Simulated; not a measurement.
## Nudged elastic band run: ClH5SSn

input.yaml

```yaml
crystal:
  periodic: [false, false, false]
  atoms:
    - { symbol: Sn, position_ang: [0.284441, 0.051347, -0.131594] }
    - { symbol: Cl, position_ang: [0.167611, -0.208254, 2.250027] }
    - { symbol: H, position_ang: [1.980796, -0.011605, -0.456817] }
    - { symbol: H, position_ang: [-0.38789, 1.588073, -0.501661] }
    - { symbol: H, position_ang: [-0.542429, -1.290311, -0.819238] }
    - { symbol: S, position_ang: [-3.327895, 0.132251, 0.981385] }
    - { symbol: H, position_ang: [-3.344692, -1.22694, 0.910745] }
    - { symbol: H, position_ang: [-2.329643, 0.092638, 1.914853] }
basis:
  gaussian: { orbitals: def2-SVP }
hamiltonian:
  xc: pbe
  dispersion: d4
neb:
  order_check: false
  images: 5
  f_tol: 0.2
  max_iterations: 60
  final_atoms:
    - { symbol: Sn, position_ang: [-0.44973658, -0.04794443, -0.54036597] }
    - { symbol: Cl, position_ang: [-0.41184909, 0.70484821, 3.17833631] }
    - { symbol: H, position_ang: [0.69931038, -1.0212341, 0.29076886] }
    - { symbol: H, position_ang: [-0.12048434, 1.63659775, -0.47614632] }
    - { symbol: H, position_ang: [-0.68085648, -0.59265968, -2.16455217] }
    - { symbol: S, position_ang: [-2.6297056, -0.27595191, 0.62329188] }
    - { symbol: H, position_ang: [-2.4757851, -1.61444504, 0.83110611] }
    - { symbol: H, position_ang: [-1.43059419, 0.33798821, 2.40526129] }
  initial_path:
    images:
      - { positions_ang: [[0.284441, 0.051347, -0.131594], [0.167611, -0.208254, 2.250027], [1.980796, -0.011605, -0.456817], [-0.38789, 1.588073, -0.501661], [-0.542429, -1.290311, -0.819238], [-3.327895, 0.132251, 0.981385], [-3.344692, -1.22694, 0.910745], [-2.329643, 0.092638, 1.914853]] }
      - { positions_ang: [[0.18995138, 0.03800482, -0.08630187], [0.10882184, -0.14266656, 2.42140833], [1.86844987, 0.00174166, -0.4942809], [-0.53431476, 1.53527026, -0.52321957], [-0.63020268, -1.3301267, -0.74273559], [-3.08599108, 0.08304957, 0.94056356], [-3.34592244, -1.11370293, 0.62618059], [-2.07049313, 0.05562888, 2.00608544]] }
      - { positions_ang: [[0.09546176, 0.02466265, -0.04100973], [0.05003268, -0.07707912, 2.59278965], [1.75610373, 0.01508832, -0.5317448], [-0.68073952, 1.48246751, -0.54477813], [-0.71797635, -1.36994241, -0.66623317], [-2.84408716, 0.03384814, 0.89974212], [-3.34715289, -1.00046585, 0.34161618], [-1.81134327, 0.01861976, 2.09731789]] }
      - { positions_ang: [[0.00097215, 0.01132047, 0.0042824], [-0.00875647, -0.01149167, 2.76417098], [1.6437576, 0.02843497, -0.5692087], [-0.82716428, 1.42966477, -0.5663367], [-0.80575003, -1.40975811, -0.58973076], [-2.60218324, -0.01535329, 0.85892068], [-3.34838333, -0.88722878, 0.05705176], [-1.5521934, -0.01838936, 2.18855033]] }
      - { positions_ang: [[-0.1492641, -0.0084345, -0.17726705], [-0.14312068, 0.22728829, 2.90222609], [1.32894186, -0.32145472, -0.28254951], [-0.5916043, 1.49864243, -0.53627324], [-0.76411884, -1.13739197, -1.11467123], [-2.61135736, -0.1022195, 0.78037775], [-3.05751725, -1.1296342, 0.31506988], [-1.51166033, 0.10040316, 2.26078732]] }
      - { positions_ang: [[-0.29950034, -0.02818947, -0.35881651], [-0.27748488, 0.46606825, 3.0402812], [1.01412612, -0.67134441, 0.00410967], [-0.35604432, 1.56762009, -0.50620978], [-0.72248766, -0.86502582, -1.6396117], [-2.62053148, -0.1890857, 0.70183482], [-2.76665118, -1.37203962, 0.573088], [-1.47112726, 0.21919569, 2.3330243]] }
      - { positions_ang: [[-0.44973658, -0.04794443, -0.54036597], [-0.41184909, 0.70484821, 3.17833631], [0.69931038, -1.0212341, 0.29076886], [-0.12048434, 1.63659775, -0.47614632], [-0.68085648, -0.59265968, -2.16455217], [-2.6297056, -0.27595191, 0.62329188], [-2.4757851, -1.61444504, 0.83110611], [-1.43059419, 0.33798821, 2.40526129]] }
```

Run as:

```bash
$ dft run input.yaml --threads 2 --pin off --max-ram 3072MiB --backend cpu --events-out ev --progress --plain --runs-dir out
```

Output, in part (warnings, iteration lines, the closing report on the highest movable image, with atoms numbered from 0):

```
NEB end point (image 0): max|allowed force component| = 1.893e-2 eV/Å (the criterion of neb.relax_end_points is 4.000e-2)
NEB end point (image 6): max|allowed force component| = 1.608e-2 eV/Å (the criterion of neb.relax_end_points is 4.000e-2)
NEB iter   1: max|band force component| = 6.447e0 eV/Å  barrier→ = 2.5221 eV  barrier← = 2.3211 eV  Δτ_max = 0.2000 Å  (168 SCF iters)
NEB iter   2: max|band force component| = 2.500e0 eV/Å  barrier→ = 1.4794 eV  barrier← = 1.2784 eV  Δτ_max = 0.2000 Å  (137 SCF iters)
NEB iter   3: max|band force component| = 1.482e0 eV/Å  barrier→ = 1.1779 eV  barrier← = 0.9769 eV  Δτ_max = 0.2000 Å  (131 SCF iters)
NEB iter   4: max|band force component| = 1.067e0 eV/Å  barrier→ = 1.0985 eV  barrier← = 0.8975 eV  Δτ_max = 0.1958 Å  (132 SCF iters)
NEB iter   5: max|band force component| = 7.099e-1 eV/Å  barrier→ = 0.9623 eV  barrier← = 0.7613 eV  Δτ_max = 0.1985 Å  (135 SCF iters)
NEB iter   6: max|band force component| = 6.633e-1 eV/Å  barrier→ = 0.7565 eV  barrier← = 0.5555 eV  Δτ_max = 0.1517 Å  (130 SCF iters)
NEB iter   7: max|band force component| = 4.229e-1 eV/Å  barrier→ = 0.6995 eV  barrier← = 0.4986 eV  CI = image 2  Δτ_max = 0.2000 Å  (131 SCF iters)
NEB iter   8: max|band force component| = 7.723e-1 eV/Å  barrier→ = 0.8136 eV  barrier← = 0.6127 eV  CI = image 2  Δτ_max = 0.1013 Å  (132 SCF iters)
NEB iter   9: max|band force component| = 4.758e-1 eV/Å  barrier→ = 0.8555 eV  barrier← = 0.6546 eV  CI = image 2  Δτ_max = 0.0986 Å  (129 SCF iters)
NEB iter  10: max|band force component| = 2.897e-1 eV/Å  barrier→ = 0.8326 eV  barrier← = 0.6316 eV  CI = image 2  Δτ_max = 0.0981 Å  (127 SCF iters)
NEB iter  11: max|band force component| = 2.018e-1 eV/Å  barrier→ = 0.8292 eV  barrier← = 0.6282 eV  CI = image 2  Δτ_max = 0.0480 Å  (127 SCF iters)
NEB iter  12: max|band force component| = 8.449e-2 eV/Å  barrier→ = 0.8242 eV  barrier← = 0.6233 eV  CI = image 2  Δτ_max = 0.0564 Å  (122 SCF iters)
NEB iter  13: max|band force component| = 8.317e-2 eV/Å  barrier→ = 0.8202 eV  barrier← = 0.6192 eV  CI = image 2  Δτ_max = 0.0000 Å  (146 SCF iters)
Total energy: -29252.99967956 eV, -1075.0279098284 hartree
Atom 0 at    -0.271922     0.064858    -0.235249 Å, force    -0.016343     0.025190    -0.043846 eV/Å
Atom 1 at    -0.151885    -0.068135     2.610782 Å, force     0.031395     0.028508     0.047168 eV/Å
Atom 2 at     1.393806    -0.234199     0.096258 Å, force     0.052859    -0.027631    -0.013450 eV/Å
Atom 3 at    -0.480205     1.676844    -0.821797 Å, force     0.014068    -0.018782     0.028702 eV/Å
Atom 4 at    -0.783262    -1.173200    -1.342482 Å, force     0.001982     0.016753    -0.001806 eV/Å
Atom 5 at    -2.722814     0.089841     0.879823 Å, force    -0.079572     0.014490    -0.018729 eV/Å
Atom 6 at    -2.847812    -1.266415     0.856594 Å, force    -0.000217    -0.023832     0.019575 eV/Å
Atom 7 at    -1.635609     0.037605     2.103771 Å, force    -0.004173    -0.014695    -0.017614 eV/Å
Dipole moment:    -0.120782    -0.152957    -0.373417 e Å
```

The run converged. The band force fell under the threshold earlier too, but the program's further tests of the path sent the band on. The threshold of 0.2 eV/Å is loose, so the images may lie well off the minimum-energy path. The order of the point at the top wasn't checked. The orbitals stay closed-shell, which can raise the energy where a bond breaks towards radicals; this wasn't checked here.

Final band (atoms are numbered from 1 in the order of the input):

```
image  path coordinate (Å)  energy (eV)  Sn1–Cl2 (Å)  S6–H8 (Å)  Sn1–S6 (Å)
    0                 0.00         0.00         2.40       1.37        3.78
    1                 0.88         0.23         2.47       1.39        3.18
    2                 1.75         0.82         2.85       1.64        2.69
    3                 2.51         0.44         3.46       2.02        2.52
    4                 3.24         0.23         4.00       2.23        2.48
    5                 3.98         0.21         3.92       2.25        2.48
    6                 4.71         0.20         3.79       2.23        2.48
```

The run took 88 s on 2 threads of Arm Neoverse V1, on a shared host, peak memory 0.14 GiB.
